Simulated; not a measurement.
[closo-1-CB4 (H on C)]- (CH₅B₄⁻). The state is a singlet with charge -1. Geometry B3LYP-D4/def2-SVPD, basis def2-TZVPD.

```csv
atom,x (Å),y (Å),z (Å)
B1,-0.6607,0.5973,-0.5730
B2,0.8342,0.4435,0.4785
B3,-0.7178,0.1803,1.0468
B4,-0.1500,-1.0466,0.0603
C5,0.6460,-0.1623,-0.9423
H6,-1.3671,1.2653,-1.2908
H7,1.8285,0.9366,0.9567
H8,1.2541,-0.3150,-1.8290
H9,-1.3918,0.3496,2.0298
H10,-0.2755,-2.2486,0.0629
```

| run | HOMO (eV) | LUMO (eV) |
| --- | --- | --- |
| A | -0.62 | 3.85 |
| B | -0.31 | 3.27 |
| C | -1.50 | 3.64 |
| D | -0.50 | 3.29 |
| E | -0.71 | 3.29 |
| F | -1.27 | 3.46 |

B3LYP takes the VWN-RPA correlation.

Task: The runs used B3LYP, B97M-V, BLYP, PBE, PBE0, r2SCAN. Estimate which is which.

Result: A r2SCAN (0 % exact exchange); B BLYP (0 % exact exchange); C PBE0 (25 % exact exchange); D PBE (0 % exact exchange); E B97M-V (0 % exact exchange); F B3LYP (20 % exact exchange). Exact exchange lowers occupied and raises empty levels; among semilocal functionals meta-GGAs tend to open the gap a little, and such runs are hard to tell apart. The gap grows from 3.58 eV (BLYP) to 5.14 eV (PBE0).

Cost: 6 timed runs behind this (inputs of 10 atoms) took 3.9 to 12 s of wall time each (median 4.4 s), on 2 threads of Intel Xeon Platinum 8259CL. For example: B3LYP-D4/def2-TZVPD single point, 4.4 s; B97M-V/def2-TZVPD single point, 12 s. Each time covers all that its run computed. The hosts were shared, and the program was a development build.
